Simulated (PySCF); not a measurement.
# 19F chemical shifts

[PySCF 2.14: GFN2-xTB geometry; NMR shieldings at PBE0/pcSseg-1/GIAO; in vacuum; non-relativistic Hamiltonian; equivalent nuclei averaged; a single conformation]

Shieldings were converted by a linear fit to measured shifts: 19F: δ = 146.13 − 0.903σ +14.6 on sp3 carbon (rms 6.0 ppm, 223 shifts, 7.0 ppm with the 5 outliers that the fit left out vs CFCl3, solution or neat liquid). Occasional misses reach two or three times the rms, and more in compound classes unlike the fitted ones.

(1) Give the 19F shifts of `C=C1C=C[C@@H](CF)C1=C`, `C=C1C(=C)C(CF)C1=C`.

(2) Match the shifts -67.6, -177.8, -222.1 ppm to `FCC1=CCC=CC=C1`, `CC[C@@]1(F)[C@H](C)C[S@@]1=O`, `FC(F)(F)[C@@H]1CC[SiH2]1`.

Results:

(1) 
```tsv
compound	environment	δ (ppm)
C=C1C=C[C@@H](CF)C1=C	fluorine on an sp3 carbon	-214.9
C=C1C(=C)C(CF)C1=C	fluorine on an sp3 carbon	-215.6
```

(2) -67.6: FC(F)(F)[C@@H]1CC[SiH2]1 (fluorine of a CF3 group); -177.8: CC[C@@]1(F)[C@H](C)C[S@@]1=O (fluorine on an sp3 carbon); -222.1: FCC1=CCC=CC=C1 (fluorine on an sp3 carbon).

Cost: 5 timed runs behind this (PBE0/pcSseg-1 NMR shielding; inputs of 15 to 20 atoms) took 61 s to 2.1 min of wall time each (median 1.7 min), on one thread of various Arm Neoverse and Intel Xeon processors (where recorded). Some hosts were shared, so the times are rough.
